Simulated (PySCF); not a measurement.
# [Yb(MeCN)]2+ at several levels of theory

Computed with PySCF 2.14.0 (density fitting, no spin-orbit coupling) at the geometry relaxed with PBE0:

```xyz
7
[Yb(MeCN)]2+ (singlet in the valence; each metal's 4f electrons, 14 of them, lie in its core potential, out of spins and levels)
Yb    0.0000    0.0000   -0.5281
N     0.0000    0.0000    1.8391
C     0.0000    0.0000    3.0022
C    -0.0001    0.0000    4.4363
H    -1.0394    0.0000    4.8059
H     0.5196   -0.9001    4.8059
H     0.5196    0.9001    4.8059
```

| level | basis | state | HOMO (eV) | gap (eV) | charge on Yb1 (e) | population of f-type functions on Yb1 (polarisation alone where 4f lies in the core) | dipole about the centre of mass (D) | largest force component (eV/Å) |
| --- | --- | --- | --- | --- | --- | --- | --- | --- |
| PBE0 | Yb lcecp-0-SVP with ECP60, N def2-SVP, C def2-SVP, H def2-SVP | singlet | – | – | 1.70 | 0.00 | 2.90 | 0.00 |
| HF | the same | singlet | – | – | 1.79 | 0.00 | 2.48 | 3.82 |
| PBE0 | Yb lcecp-0-TZVP with ECP60, N def2-TZVP, C def2-TZVP, H def2-TZVP | singlet | – | – | 1.81 | 0.01 | 3.09 | 0.93 |

In the lcecp rows the 4f levels are missing from HOMO and gap, and the state counts the valence alone.

Charges are Mulliken's, which hang on the basis. The relaxation used the grid (50, 194), these runs (75, 302) or, all-electron (x2c bases, spin-free X2C Hamiltonian), (99, 590).

Problem. What does r2SCAN with Yb lcecp-0-SVP with ECP60, N def2-SVP, C def2-SVP, H def2-SVP give here?

Solution. state singlet, charge on Yb1 (e) 1.70, population of f-type functions on Yb1 (polarisation alone where 4f lies in the core) 0.00, dipole about the centre of mass (D) 2.98, largest force component (eV/Å) 0.70. Time: 5.5 s on 2 threads of Arm Neoverse V1, with other jobs on the host, from an already converged density.

An lcecp potential fixes the number of 4f electrons, so in runs with it no electron can move into or out of that shell.
